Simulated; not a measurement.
Species: BeF2, charge 1, doublet. BeF2+ (parent SMILES [F][Be][F], doublet).
B3LYP-D3(BJ)/def2-TZVP minimum from the program:
```
Be
F 1 1.4390
F 1 1.4390 2 180.00
```
Charge +1, spin multiplicity 2.

Total energies in def2-SVP, 15 correlated electrons, 3 frozen orbitals. UHF or UKS for unpaired electrons; spin-orbit terms are left out. Cores are frozen in correlated methods. No relativity. The UHF reference of BeF2+ (parent SMILES [F][Be][F], doublet) is spin-contaminated (<S^2> up to 0.11 over the pure value in the sets run). The determinant of BeF2+ (parent SMILES [F][Be][F], doublet) is a saddle point of the SCF energy; a lower one exists, which strains HF and MP2. The spin of BeF2+ (parent SMILES [F][Be][F], doublet) was assumed. The lower determinant (-212.96901 Eh) breaks the symmetry and gives a higher CCSD energy (-213.33855 Eh), so all rows use the saddle point.

```csv
method,program,energy (Eh),minus CCSDTQ (mEh)
HF,unnamed code,-212.93644,415.08
MP2,unnamed code,-213.32478,26.74
CCSD,unnamed code,-213.34063,10.89
CCSD(T),unnamed code,-213.34854,2.98
CCSDT(Q),unnamed code,-213.35186,-0.34
CCSDTQ,unnamed code,-213.35152,0.00
```

Rough core times of the program's runs on a shared machine: CCSD(T) 30 s, CCSDT(Q) 3 min, CCSDTQ 80 min.
